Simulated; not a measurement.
All-electron atom: Am6+ in [Rn] 5f(5/2: 2, 7/2: 0) 6d(3/2: 1, 5/2: 0) (not the ground configuration).

All-electron calculation, Dirac Kohn-Sham, PBE, spin-unpolarised, spherical densities, finite nucleus; Fermi nuclear charge, rms radius 5.9048 fm. Program: a radial shooting solver on a logarithmic mesh with Libxc functionals.

Energy parts (eV):
part                       energy
total                  -829622.31
kinetic                1032796.67
electron-nucleus      -2148902.32
Hartree                 300215.08
exchange-correlation    -13731.74

Orbitals (lengths in bohr, moments of r in powers of bohr; r(max) is where P^2 peaks; r(90%) holds 90 % of the orbital's charge):
| orbital | occ. | eigenvalue (eV) | <r> | r(90%) | r(max) |
|---|---|---|---|---|---|
| 1s1/2 | 2 | -125165.4 | 0.01302 | 0.0242 | 0.007664 |
| 2s1/2 | 2 | -23738.37 | 0.05380 | 0.0853 | 0.04623 |
| 2p1/2 | 2 | -22947.35 | 0.04333 | 0.0737 | 0.03266 |
| 2p3/2 | 4 | -18453.67 | 0.05398 | 0.0878 | 0.04199 |
| 3s1/2 | 2 | -6122.138 | 0.1402 | 0.207 | 0.1307 |
| 3p1/2 | 2 | -5755.216 | 0.1314 | 0.199 | 0.1206 |
| 3p3/2 | 4 | -4711.136 | 0.1505 | 0.226 | 0.1391 |
| 3d3/2 | 4 | -4125.717 | 0.1295 | 0.201 | 0.1067 |
| 3d5/2 | 6 | -3917.751 | 0.1351 | 0.209 | 0.1115 |
| 4s1/2 | 2 | -1655.218 | 0.3038 | 0.435 | 0.2903 |
| 4p1/2 | 2 | -1486.931 | 0.3014 | 0.437 | 0.2857 |
| 4p3/2 | 4 | -1210.128 | 0.3387 | 0.489 | 0.3211 |
| 4d3/2 | 4 | -941.3338 | 0.3340 | 0.494 | 0.3083 |
| 4d5/2 | 6 | -890.9424 | 0.3450 | 0.510 | 0.3184 |
| 4f5/2 | 6 | -537.3796 | 0.3310 | 0.511 | 0.2686 |
| 4f7/2 | 8 | -523.8702 | 0.3364 | 0.519 | 0.2730 |
| 5s1/2 | 2 | -440.4130 | 0.6250 | 0.881 | 0.5974 |
| 5p1/2 | 2 | -372.9886 | 0.6465 | 0.918 | 0.6121 |
| 5p3/2 | 4 | -304.0572 | 0.7232 | 1.03 | 0.6833 |
| 5d3/2 | 4 | -204.0331 | 0.7945 | 1.15 | 0.7296 |
| 5d5/2 | 6 | -193.4715 | 0.8199 | 1.19 | 0.7520 |
| 5f5/2 | 2 | -83.7148 | 1.070 | 1.63 | 0.8962 |
| 5f7/2 | 0 | -82.0466 | 1.087 | 1.65 | 0.9103 |
| 6s1/2 | 2 | -127.1110 | 1.299 | 1.82 | 1.225 |
| 6p1/2 | 2 | -104.9816 | 1.404 | 1.98 | 1.310 |
| 6p3/2 | 4 | -90.3442 | 1.571 | 2.21 | 1.468 |
| 6d3/2 | 1 | -61.4353 | 1.908 | 2.72 | 1.746 |
| 6d5/2 | 0 | -59.6171 | 1.962 | 2.80 | 1.798 |

The highest occupied level is 6d3/2 at -61.435 eV. The configuration is held as typed, so some empty levels lie below it. The density falls to 0.001 e/bohr^3 at r = 3.24 bohr. Summed over all electrons, <r^2> = 41.94 bohr^2, which gives a Langevin (diamagnetic) susceptibility term of -33.2 x 10^-6 cm^3/mol. The electron density at the nucleus is 7.883e+06 e/bohr^3.

Run time: the calculation behind this took 0.25 s (wall time) on one thread (processor not recorded).
